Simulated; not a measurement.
The numbers below are computed, except where a source is named.
Species: the nitrogen ion N6+. Configuration: 1s0.5 2s0.5 (fractional occupations, a model configuration). Code: a radial shooting solver on a logarithmic mesh with Libxc functionals. Model: non-relativistic Kohn-Sham, XLYP, spin-polarised, spherical densities, point nucleus; open shells are filled with parallel spins first.

Normalised radial functions P(r) = r R(r), r in bohr:

```
   r/bohr * 1s up, o 2s up (the largest magnitude, 1.95, reaches the edge; | marks zero, & curves that meet)
   0.0205                             |  o     *
  0.02735                             |   o       *
  0.03648                             |    o         *
  0.04826                             |     o           *
  0.06437                             |      o             *
  0.08585                             |       o               *
   0.1145                             |       o                  *
   0.1515                             |      o                   *
   0.2021                             |    o                   *
   0.2695                             |o                   *
   0.3595                        o    |              *
   0.4794                  o          |       *
   0.6344              o              |   *
   0.8461              o              |*
    1.128                 o           *
    1.505                       o     *
    1.991                           o *
    2.656                             &
```

1s up: eigenvalue -651.03 eV, 0 radial nodes, <r> = 0.212 bohr, 90 % of the charge inside 0.376 bohr. 2s up: eigenvalue -150.90 eV, 1 radial node at r = 0.284 bohr, <r> = 0.872 bohr, 90 % of the charge inside 1.33 bohr.

Run time: the run behind this needed 0.04 s (wall time) on one thread (processor not recorded).
